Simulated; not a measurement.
Species: Bk58+. Configuration: [Kr] 4d3. Method: scalar-relativistic Kohn-Sham, BLYP, spin-polarised, spherical densities, finite nucleus; open shells are filled with parallel spins first (spin-orbit coupling, left out, can overturn this in heavy ions); Fermi nuclear charge, rms radius 5.82 fm (estimated from 0.836 A^(1/3) + 0.57 fm); computed with a radial shooting solver on a logarithmic mesh with Libxc functionals.

Normalised radial functions P(r) = r R(r), r in bohr:

r	4p up	4p down
0.0005831	0.0067	0.0067
0.0008291	0.0116	0.0116
0.001188	0.0205	0.0205
0.00169	0.0356	0.0356
0.002422	0.0624	0.0624
0.003444	0.1069	0.1069
0.004936	0.1825	0.1825
0.007019	0.3000	0.2998
0.01006	0.4774	0.4771
0.01431	0.7021	0.7017
0.0205	0.9283	0.9278
0.02916	0.9988	0.9981
0.04179	0.6740	0.6733
0.05942	-0.1720	-0.1724
0.08449	-1.1671	-1.1668
0.1211	-1.2341	-1.2326
0.1722	0.3107	0.3134
0.2468	2.0574	2.0572
0.3509	1.8513	1.8507
0.503	0.5851	0.5870
0.7153	0.0579	0.0586

4p up: eigenvalue -4037.2 eV, 2 radial nodes at r = 0.0560, 0.163 bohr, <r> = 0.286 bohr, 90 % of the charge inside 0.408 bohr. 4p down: eigenvalue -4024.3 eV, 2 radial nodes at r = 0.0560, 0.163 bohr, <r> = 0.286 bohr, 90 % of the charge inside 0.408 bohr.

The run behind this took 0.2 s on one thread (processor not recorded).
